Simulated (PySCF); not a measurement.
**Static response to an electric field**

Compound: C8H7N.
Cartesian coordinates in Å at the PBE0-D3(BJ)/def2-SVP level; atoms count from 1:
```
atom  x, y, z in Å
N1     1.1754    3.0690    0.9842
C2     1.1793    1.9593    0.6392
C3     1.1173    0.6127    0.2107
C4     2.1388   -0.2867    0.0941
C5     1.6028   -1.5459   -0.3803
C6     0.2612   -1.4225   -0.5543
C7    -0.1404   -0.0578   -0.1951
C8    -1.4750    0.2615    0.4751
C9    -1.2571    0.6929   -0.9170
H10    3.1858   -0.0860    0.3220
H11    2.1966   -2.4415   -0.5632
H12   -0.4315   -2.1900   -0.9010
H13   -2.1281   -0.5910    0.6744
H14   -1.4398    1.0142    1.2667
H15   -1.0676    1.7514   -1.1123
H16   -1.7524    0.1533   -1.7273
```

Level: CAM-B3LYP/def2-SVPD (PySCF), static field, nuclei fixed, core orbitals frozen in the response. The polarisability tensor in these axes (au):

```
x   102.83  -5.94   4.32
y    -5.94 113.49  14.48
z     4.32  14.48  68.97
```

Task: What are the eigenvalues, a third of the trace, and Δα (Δα² = ½Σ(αi − αj)² over the three pairs)?

Result: Principal values 63.80, 102.43 and 119.06 au; mean 95.10 au = 14.09 Å³ = 15.68 × 10⁻⁴⁰ C²·m²/J; Δα = 49.11 au (52 % of the mean).

Task: What is the dipole moment, and where does it point?

Result: (-1.41, -4.02, -1.47) D, 4.50 D in size, pointing from the negative to the positive side. Measured along this direction, the outermost atoms are N1 at the negative end and H12 at the positive end.

Task: Find the Langevin capture rate constant for NH4+ (18.034 u) meeting this molecule (117.058 u), k = 2.342 × 10⁻⁹ cm³/s × √(α in Å³ / reduced mass in u).

Result: The reduced mass is 15.63 u, so k = 2.22 × 10⁻⁹ cm³/s. The formula leaves out the permanent dipole, which adds to the capture rate.

Task: What are the principal values of the traceless quadrupole moment, Θ = ½Σq(3rr − r²1), about the centre of nuclear charge?

Result: -13.74, 1.19, 12.55 D·Å. The values depend on the origin, since the dipole doesn't vanish. The electronic extent ⟨r²⟩ about the same centre is 1057 bohr², a root-mean-square distance of 2.19 Å for the 62 electrons.

Task: In TDDFT the mean static polarisability is Σ f/ω² over all singlet excitations (ω in hartree). How much of it do the 6 lowest give? Their energies (eV) and oscillator strengths: 4.50, 0.1674; 5.81, 0.1865; 6.21, 0.0001; 6.35, 0.0003; 6.68, 0.0057; 6.91, 0.0027.

Result: They add up to 10.35 au, 10.9 % of the 95.10 au; the largest single term is 6.11 au, from the state at 4.50 eV. Terms in order: 6.11, 4.10, 0.00, 0.01, 0.09, 0.04 au. Higher excitations give the rest. The strengths listed sum to 0.363.

Task: What molar refraction does this α imply?

Result: Lorentz–Lorenz: R = (4π/3)N_A α = 2.5225 cm³/(mol·Å³) × 14.09 Å³ = 35.5 cm³/mol, in the limit of long wavelengths.

Task: Give the principal axes and the span of the nuclei along them.

Result: Largest value along (-0.28, 0.93, 0.25), where the nuclei span 5.78 Å; middle along (0.95, 0.22, 0.22), 5.09 Å; least along (-0.15, -0.29, 0.94), 2.54 Å. The response follows the extents in order.

Isolated species at its PBE0-D3(BJ)/def2-SVP geometry, gas phase.

Run time: the TDDFT CAM-B3LYP/def2-SVPD run behind this (16 atoms in its input) took 90 s on one thread (processor not recorded).
